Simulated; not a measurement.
System: 2,3,3,3-tetrafluoropropene, C3H2F4 (charge 0, singlet). SMILES: C(F)(F)(F)C(F)=C
Coordinates optimised at B3LYP-D3(BJ)/def2-TZVP:
```
C
C 1 1.3164
F 1 1.3411 2 122.78
H 2 1.0781 1 120.11 3 180.00
H 2 1.0803 4 119.42 1 180.00
C 1 1.5072 2 126.27 4 0.00
F 6 1.3412 1 111.25 2 0.00
F 6 1.3445 7 108.00 1 -122.11
F 6 1.3445 7 108.00 8 -115.77
```

Atomisation energy built up term by term with the program (kcal/mol; UHF references for open shells; valence terms freeze the core; atomic spin-orbit terms are left out). CBS(X,Y): correlation extrapolated as X^-3; Hartree-Fock from the larger set.

```
term                                            basis  kcal/mol
-----------------------  ----------------------------  --------
Hartree-Fock                              aug-cc-pVQZ         …
CCSD correlation         CBS(aug-cc-pVTZ,aug-cc-pVQZ)    257.91
(T)                      CBS(aug-cc-pVTZ,aug-cc-pVQZ)         …
core correlation                            cc-pwCVTZ      3.56
scalar relativity (X2C)    cc-pVTZ-DK against cc-pVTZ     -1.17
sum: De                                                       …
```

**Question.** What belongs in the gaps?

**Answer.** 
- Hartree-Fock, kcal/mol: 629.02
- (T), kcal/mol: 22.85
- sum: De, kcal/mol: 912.2
